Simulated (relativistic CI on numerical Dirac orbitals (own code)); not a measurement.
Radial Dirac CI calculation of Zn.

Command:

```sh
python run_levels.py task.json out
```

Input:

```
atom Zn  Z=30  charge=0  electrons=30
nucleus A=64  rms_radius_fm=3.9283
hamiltonian dirac-coulomb  breit=on  qed=on  c_scale=10
orbitals kli  potential=per-configuration
slater_scale 1
correlation none
mixing on
grid step=0.0125 r_max=149
scf mixing=0.4 start=green max_iterations=150 tolerance=2e-08 node_fill=0.05
configurations
  [Ar] 3d10 4s2
end
```

Output:

```
SCF 1: [Ar] 3d10 4s2
 iter      energy (Ha)   residual   last orbital (Ha)
    1     -1774.362825   1.38e+00     -0.57497
    2     -1777.929023   1.70e-01     -0.34947
    3     -1777.973516   8.58e-02     -0.31415
    4     -1777.987654   1.04e-02     -0.28907
    5     -1777.986745   5.84e-03     -0.28986
    6     -1777.987526   3.88e-03     -0.29063
    7     -1777.987284   2.68e-04     -0.29005
    8     -1777.987291   1.68e-04     -0.29024
    9     -1777.987285   2.43e-06     -0.29020
   10     -1777.987284   5.91e-06     -0.29020
   11     -1777.987285   3.20e-08     -0.29021
   12     -1777.987285   2.57e-09     -0.29021
orbital energies (Ha): 2p1/2 -36.6909  2p3/2 -36.6823  3s -4.7500  3p1/2 -3.1754  3p3/2 -3.1743  3d3/2 -0.5146  3d5/2 -0.5145  4s -0.2902
configuration averages (Ha): Dirac-Coulomb, Breit, QED
  4s2                          -1777.987285    0.007509    0.391712
levels: no., configuration, term, J, E (cm-1), weight
   1 4s2                    1S   0                0.0  1.00
lowest total energy -1777.588064 Ha
end: converged
```

Against the reference input this run has: speed of light × 10. The reference run ends at -1793.321527 Ha with Breit and QED terms. With a changed speed of light or nuclear radius the levels are not those of the real ion, and the QED model is not rescaled.
